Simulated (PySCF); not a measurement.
2,2,2-trifluoroacetaldehyde (C2HF3O), SMILES O=CC(F)(F)F. Atoms are numbered in the order given.

```xyz
7

F      0.4387     1.0230     1.0944
C     -0.0074     0.3660     0.0000
F     -1.3422     0.3679     0.0000
F      0.4387     1.0230    -1.0944
C      0.5743    -1.0670     0.0000
O     -0.1153    -2.0553     0.0000
H      1.7037    -1.0782     0.0000
```
Charge 0, spin multiplicity 1.

The structure is a stationary point at PBE-D3(BJ)/def2-SVP.

Calculation: r2SCAN/def2-TZVP (PySCF).

ESP charges are fitted to the potential on shells at 1.4 to 2.0 van der Waals radii. Atomic charges (e):

| atom | Mulliken | IAO | Löwdin | meta-Löwdin | ESP fit |
|---|---|---|---|---|---|
| F1 | -0.16 | -0.28 | 0.19 | -0.26 | -0.18 |
| C2 | 0.49 | 0.78 | -0.67 | (withheld) | 0.49 |
| F3 | -0.15 | -0.26 | 0.22 | -0.24 | -0.15 |
| F4 | -0.16 | -0.28 | 0.19 | -0.26 | -0.18 |
| C5 | 0.11 | 0.22 | -0.24 | (withheld) | 0.30 |
| O6 | -0.23 | -0.32 | 0.17 | -0.32 | -0.33 |
| H7 | 0.10 | 0.12 | 0.13 | (withheld) | 0.05 |

Question: What belongs in the gaps? (The exact figures need the calculation; the answer reports its results.)

Answer: 
- C2, meta-Löwdin: 0.75
- C5, meta-Löwdin: 0.24
- H7, meta-Löwdin: 0.10

Question: Give the Mayer and Wiberg (Löwdin basis) orders of the bonds. (The exact figures need the calculation; the answer reports its results.)

Answer: 
| bond | Mayer | Wiberg |
|---|---|---|
| F1–C2 | 1.10 | 1.75 |
| C2–F3 | 1.16 | 1.80 |
| C2–F4 | 1.10 | 1.75 |
| C2–C5 | 0.90 | 1.11 |
| C5–O6 | 2.10 | 2.83 |
| C5–H7 | 0.92 | 0.86 |
